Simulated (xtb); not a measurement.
The aim was the harmonic frequencies and thermochemistry of the 2-hydroxy-2-propyl radical (C₃H₇O, doublet) with GFN2-xTB (xtb).

Here is a job for xtb.
```
$ xtb mol.xyz --gfn 2 --chrg 0 --uhf 1 --hess --json

# file mol.xyz
11

O      0.03053897     1.36984637     0.08141962
C     -0.03708341     0.00884562     0.19872099
H      1.01746175     1.77662868     0.09989500
C     -1.26325539    -0.60166438    -0.03619361
C      1.18773076    -0.86748235     0.03608270
H     -1.47043372    -0.89295565    -1.07629903
H      1.37074772    -0.70959269    -1.13426247
H     -2.05181382     0.05056311     0.42157898
H      2.19664781    -0.25692172     0.43715384
H     -1.45404638    -1.56350749     0.53637779
H      1.28988324    -1.79865524     0.29147492
```

What the program printed (banner, timings and long lists left out):

```
   ID    Z sym.   atoms
    1    8 O      1
    2    6 C      2, 4, 5
    3    1 H      3, 6-11

           -------------------------------------------------
          |                Calculation Setup                |
           -------------------------------------------------

           -------------------------------------------------
          |                 G F N 2 - x T B                 |
           -------------------------------------------------

          ...................................................
          :                      SETUP                      :
          :.................................................:
          :  # basis functions                  23          :
          :  # atomic orbitals                  23          :
          :  # shells                           15          :
          :  # electrons                        25          :
          :  max. iterations                   250          :
          :  Hamiltonian                  GFN2-xTB          :
          :  restarted?                      false          :
          :  GBSA solvation                  false          :
          :  PC potential                    false          :
          :  electronic temp.          300.0000000     K    :
          :  accuracy                    1.0000000          :
          :  -> integral cutoff          0.2500000E+02      :
          :  -> integral neglect         0.1000000E-07      :
          :  -> SCF convergence          0.1000000E-05 Eh   :
          :  -> wf. convergence          0.1000000E-03 e    :
          :  Broyden damping             0.4000000          :
          :  net charge                          0          :
          :  unpaired electrons                  1          :
          ...................................................

 iter      E             dE          RMSdq      gap      omega  full diag
   1    -14.0760720 -0.140761E+02  0.288E+00    6.10       0.0  T
   2    -14.0888388 -0.127669E-01  0.148E+00    6.33       1.0  T
   3    -14.0895196 -0.680727E-03  0.638E-01    6.04       1.0  T
   4    -14.0896641 -0.144584E-03  0.125E-01    5.99       1.0  T
   5    -14.0896755 -0.113257E-04  0.465E-02    6.01       1.0  T
   6    -14.0896779 -0.247928E-05  0.133E-02    6.03       2.3  T
   7    -14.0896781 -0.132872E-06  0.486E-03    6.03       6.2  T
   8    -14.0896781 -0.228575E-07  0.126E-03    6.03      23.9  T
   9    -14.0896781 -0.980085E-09  0.515E-04    6.03      58.5  T
[...]
         :: total energy             -13.930055345166 Eh    ::
[...]
       2    252.07    -0.51164 ( 99.85%)    -0.57706 (  0.15%)    -0.51174
   ------------------------------------------------------------------------

   temp. (K)  partition function   enthalpy   heat capacity  entropy
                                   cal/mol     cal/K/mol   cal/K/mol   J/K/mol
 298.15  VIB   3.19                 1165.381      9.446      6.212
         ROT  0.457E+05              888.752      2.981     24.302
         INT  0.145E+06             2054.133     12.427     30.514
         TR   0.439E+27             1481.254      4.968     38.132
         TOT                        3535.3874    17.3954    68.6461   287.2154

       T/K    H(0)-H(T)+PV         H(T)/Eh          T*S/Eh         G(T)/Eh
   ------------------------------------------------------------------------
    298.15    0.563400E-02    0.912133E-01    0.326160E-01    0.585973E-01
   ------------------------------------------------------------------------

         :::::::::::::::::::::::::::::::::::::::::::::::::::::
         ::                  THERMODYNAMIC                  ::
         :::::::::::::::::::::::::::::::::::::::::::::::::::::
         :: total free energy         -13.871458005218 Eh   ::
         ::.................................................::
         :: total energy              -13.930055345204 Eh   ::
         :: zero point energy           0.085579328179 Eh   ::
         :: G(RRHO) w/o ZPVE           -0.026981988192 Eh   ::
         :: G(RRHO) contrib.            0.058597339987 Eh   ::
         :::::::::::::::::::::::::::::::::::::::::::::::::::::
imag cut-off (cm-1) :    5.00
 found            2  significant imaginary frequencies
 writing imag mode distorted coords to xtbhess.xyz
 for further optimization.

           -------------------------------------------------
          | TOTAL ENERGY              -13.930055345204 Eh   |
          | TOTAL ENTHALPY            -13.838842018624 Eh   |
          | TOTAL FREE ENERGY         -13.871458005218 Eh   |
          | GRADIENT NORM               0.262980968202 Eh/α |
          | HOMO-LUMO GAP               6.026959494959 eV   |
           -------------------------------------------------
########################################################################
[WARNING] Runtime exception occurred
-1- hessian_numhess: Hessian on incompletely optimized geometry!
########################################################################

normal termination of xtb
```

**Question.** Find the mistake and give the fix.

**Answer.** --hess was run on a geometry that wasn't optimised: a GFN2-xTB geometry with its atoms displaced at random by about 0.06 Å a coordinate. The run ends without an error, but with the wrong result: -13.93006 Eh against -13.98280 Eh for the correct input (33.10 kcal/mol). Signs: gap 6.03 eV in place of 9.00 eV; gradient norm 0.263 Eh/bohr in place of 0.001 Eh/bohr. Mend: use --ohess.
```diff
-$ xtb mol.xyz --gfn 2 --chrg 0 --uhf 1 --hess --json
+$ xtb mol.xyz --gfn 2 --chrg 0 --uhf 1 --ohess --json
```
